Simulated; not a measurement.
All-electron atom: the terbium ion Tb4+ in [Xe] 4f7.

All-electron calculation, Dirac Kohn-Sham, BLYP, spin-unpolarised, spherical densities, point nucleus; open shells fill j = l - 1/2 first. Program: a radial shooting solver on a logarithmic mesh with Libxc functionals.

Energy parts (eV):
part                      energy
total                 -318825.56
kinetic                348786.93
electron-nucleus      -781733.91
Hartree                121094.09
exchange-correlation    -6972.67

Orbitals (lengths in bohr, moments of r in powers of bohr):
| orbital | occ. | eigenvalue (eV) | <r^2> |
|---|---|---|---|
| 1s1/2 | 2 | -51864.03 | 0.0006314 |
| 2s1/2 | 2 | -8637.514 | 0.009828 |
| 2p1/2 | 2 | -8210.492 | 0.007124 |
| 2p3/2 | 4 | -7463.707 | 0.008355 |
| 3s1/2 | 2 | -1958.500 | 0.06540 |
| 3p1/2 | 2 | -1772.938 | 0.06082 |
| 3p3/2 | 4 | -1618.842 | 0.06783 |
| 3d3/2 | 4 | -1299.222 | 0.05397 |
| 3d5/2 | 6 | -1265.616 | 0.05592 |
| 4s1/2 | 2 | -430.8160 | 0.3293 |
| 4p1/2 | 2 | -358.0436 | 0.3454 |
| 4p3/2 | 4 | -323.4043 | 0.3834 |
| 4d3/2 | 4 | -203.4580 | 0.4351 |
| 4d5/2 | 6 | -197.1485 | 0.4497 |
| 4f5/2 | 6 | -54.3913 | 0.7632 |
| 4f7/2 | 1 | -53.4779 | 0.7811 |
| 5s1/2 | 2 | -92.7839 | 1.807 |
| 5p1/2 | 2 | -71.7314 | 2.197 |
| 5p3/2 | 4 | -66.4138 | 2.452 |

The highest occupied level is 4f7/2 at -53.478 eV. Summed over all electrons, <r^2> = 31.64 bohr^2, which gives a Langevin (diamagnetic) susceptibility term of -25.1 x 10^-6 cm^3/mol. The density falls to 0.001 e/bohr^3 at r = 3.08 bohr.

The run behind this took 0.21 s on one thread (processor not recorded).
